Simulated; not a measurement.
The input:
Input:
```yaml
crystal:
  periodic: [false, false, false]
  atoms:
    - {symbol: Cl, position_ang: [-1.09131768, -1.27170277, 0.02712071]}
    - {symbol: C, position_ang: [0.00539435, 0.01040993, 0.30391846]}
    - {symbol: Cl, position_ang: [1.64601907, -0.31080857, -0.05437815]}
    - {symbol: Cl, position_ang: [-0.55660528, 1.57883724, -0.08000789]}
basis:
  gaussian:
    orbitals: 6-311G__.json
magnetization: {spin_polarized: true, initial_magnetization: 3}
correlation: {method: mp2}
```
The basis file holds 6-311G** in the JSON format of the Basis Set Exchange, with Cartesian d functions on Cl and spherical ones on C. The run is for the quartet, an excited state of the CCl3 radical, whose ground state is a doublet. The core orbitals are not correlated.

Problem. What does this run give for the number of basis functions, SCF-reference <S^2>, MP2 correlation energy, total energy?

Solution. 
```
Property                            Result
-------------------------  ---------------
number of basis functions               99
SCF-reference <S^2>                  3.769
MP2 correlation energy          -0.5203 Eh
total energy               -1416.604120 Ha
```

Problem. Roughly what does it cost on one core?

Solution. around 23 core-seconds (rough).
